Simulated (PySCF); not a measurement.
Sn(H)2(Et)(NMe2), SMILES [N](C)([SnH2][CH2]C)C, GFN2-xTB optimised geometry.

```
19

Sn     0.05    -0.19     0.00
C     -0.80    -1.39     1.61
C     -0.47    -2.86     1.49
N     -0.88     1.65     0.00
C     -0.96     2.39     1.24
C     -0.60     2.54    -1.10
H     -0.36    -0.76    -1.53
H      1.77    -0.19     0.00
H     -1.88    -1.24     1.59
H     -0.44    -1.01     2.56
H     -0.93    -3.42     2.31
H      0.60    -3.03     1.52
H     -0.85    -3.27     0.55
H     -0.03     2.94     1.47
H     -1.77     3.11     1.17
H     -1.18     1.71     2.06
H      0.35     3.08    -0.97
H     -1.40     3.27    -1.18
H     -0.55     1.98    -2.03
```

Density from PBE0/def2-SVP, def2 effective core potentials past Kr (PySCF) at that geometry. The core electrons that the potentials of Sn replace are not part of the density.

Minimum of the electron density along straight lines between bonded atoms, close to the bond critical point (lines longer than 1.1 times the sum of covalent radii, or with two minima, are not listed):

```json
[
 {"bond": "Sn1–C2", "length / Å": "2.184", "ρ at the minimum / e bohr⁻³": "0.097", "∇²ρ there / e bohr⁻⁵": "0.12", "position (fraction from the first atom)": "0.50"},
 {"bond": "C2–C3", "length / Å": "1.515", "ρ at the minimum / e bohr⁻³": "?", "∇²ρ there / e bohr⁻⁵": "-0.55", "position (fraction from the first atom)": "0.50"},
 {"bond": "Sn1–N4", "length / Å": "2.059", "ρ at the minimum / e bohr⁻³": "0.104", "∇²ρ there / e bohr⁻⁵": "?", "position (fraction from the first atom)": "0.50"},
 {"bond": "N4–C5", "length / Å": "1.444", "ρ at the minimum / e bohr⁻³": "0.275", "∇²ρ there / e bohr⁻⁵": "-0.78", "position (fraction from the first atom)": "0.60"},
 {"bond": "N4–C6", "length / Å": "1.441", "ρ at the minimum / e bohr⁻³": "0.276", "∇²ρ there / e bohr⁻⁵": "-0.79", "position (fraction from the first atom)": "0.61"},
 {"bond": "Sn1–H7", "length / Å": "1.685", "ρ at the minimum / e bohr⁻³": "?", "∇²ρ there / e bohr⁻⁵": "0.16", "position (fraction from the first atom)": "0.63"},
 {"bond": "Sn1–H8", "length / Å": "1.722", "ρ at the minimum / e bohr⁻³": "0.106", "∇²ρ there / e bohr⁻⁵": "0.13", "position (fraction from the first atom)": "0.62"},
 {"bond": "C2–H9", "length / Å": "1.089", "ρ at the minimum / e bohr⁻³": "0.275", "∇²ρ there / e bohr⁻⁵": "-0.99", "position (fraction from the first atom)": "0.63"},
 {"bond": "C3–H11", "length / Å": "1.089", "ρ at the minimum / e bohr⁻³": "0.276", "∇²ρ there / e bohr⁻⁵": "-1.00", "position (fraction from the first atom)": "0.62"},
 {"bond": "C3–H12", "length / Å": "1.086", "ρ at the minimum / e bohr⁻³": "0.278", "∇²ρ there / e bohr⁻⁵": "-1.02", "position (fraction from the first atom)": "0.62"},
 {"bond": "C3–H13", "length / Å": "1.085", "ρ at the minimum / e bohr⁻³": "0.278", "∇²ρ there / e bohr⁻⁵": "-1.02", "position (fraction from the first atom)": "0.62"},
 {"bond": "C5–H14", "length / Å": "1.097", "ρ at the minimum / e bohr⁻³": "0.275", "∇²ρ there / e bohr⁻⁵": "-0.99", "position (fraction from the first atom)": "0.62"},
 {"bond": "C5–H15", "length / Å": "1.092", "ρ at the minimum / e bohr⁻³": "0.277", "∇²ρ there / e bohr⁻⁵": "-1.02", "position (fraction from the first atom)": "0.63"},
 {"bond": "C5–H16", "length / Å": "1.088", "ρ at the minimum / e bohr⁻³": "0.279", "∇²ρ there / e bohr⁻⁵": "-1.04", "position (fraction from the first atom)": "0.62"},
 {"bond": "C6–H17", "length / Å": "1.096", "ρ at the minimum / e bohr⁻³": "0.275", "∇²ρ there / e bohr⁻⁵": "-0.99", "position (fraction from the first atom)": "0.62"},
 {"bond": "C6–H18", "length / Å": "1.092", "ρ at the minimum / e bohr⁻³": "0.277", "∇²ρ there / e bohr⁻⁵": "-1.02", "position (fraction from the first atom)": "0.63"},
 {"bond": "C6–H19", "length / Å": "1.087", "ρ at the minimum / e bohr⁻³": "0.280", "∇²ρ there / e bohr⁻⁵": "-1.05", "position (fraction from the first atom)": "0.63"}
]
```

Fill in the missing entries.


- C2–C3, ρ at the minimum / e bohr⁻³: 0.244
- Sn1–N4, ∇²ρ there / e bohr⁻⁵: 0.39
- Sn1–H7, ρ at the minimum / e bohr⁻³: 0.113
